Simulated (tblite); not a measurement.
C4H10N, charge -1, singlet, at a GFN2-xTB geometry (a state made from the parent by changing its charge); GFN1-xTB (tblite).

The tblite input:
```
$ tblite run mol.xyz --method gfn1 --charge -1 --spin 0 --guess eeq --json tblite.json --no-restart

# file mol.xyz
15

C      0.15440804     1.18134810    -0.96239421
C      0.06778633     0.03155092     0.15198569
C      0.56023097    -1.27711939    -0.63303642
C     -1.43442923    -0.17806727     0.43828225
N      0.71118369     0.29712686     1.34158682
H     -0.42593634     0.94049952    -1.85776302
H     -0.21990730     2.11265907    -0.53884290
H      1.19501760     1.33253437    -1.25114456
H      0.48167996    -2.13754304     0.03055132
H     -0.02804130    -1.46994095    -1.53483936
H      1.60655609    -1.16055783    -0.91714815
H     -1.55664959    -1.00502235     1.13476618
H     -1.84095740     0.71730888     0.90402763
H     -1.99577242    -0.39299557    -0.47436745
H      1.71774819     0.43689573     1.14462862
```

### Question
Write the output that tblite gives for this input, abridged.

### Answer

```
xTB calculator
 | screened Coulomb repulsion
 | Coulomb electrostatics
 |  * isotropic Klopman-Ohno-Mataga-Nishimoto electrostatics
 |  * onsite third-order electrostatics
 | DFT-D3(BJ) dispersion correction

halogen bonding energy    0.0000000000000E+00 Eh
repulsion energy          2.0759610383578E-01 Eh
dispersion energy        -5.1460030248508E-03 Eh
number of electrons       3.2000000000000E+01 e
integral cutoff           1.9731147476801E+01 bohr

------------------------------------------------------------
  cycle        total energy    energy error   density error
------------------------------------------------------------
      1     -17.16462426826  -1.7367074E+01   5.6101341E-01
      2     -17.20871050071  -4.4086232E-02   3.3343284E-01
      3     -17.20896422876  -2.5372805E-04   5.5425612E-02
      4     -17.21098341928  -2.0191905E-03   8.8992895E-03
      5     -17.21106053653  -7.7117249E-05   1.6810444E-03
      6     -17.21106309607  -2.5595469E-06   2.0503373E-04
      7     -17.21106318632  -9.0242931E-08   9.5939557E-05
      8     -17.21106319878  -1.2464952E-08   1.5248597E-05
------------------------------------------------------------

electronic energy        -1.7413513299592E+01 Eh
total energy             -1.7211063198781E+01 Eh

Post processing:
 | Mayer-Wiberg bond orders

[Info] JSON dump of results written to 'tblite.json'
```
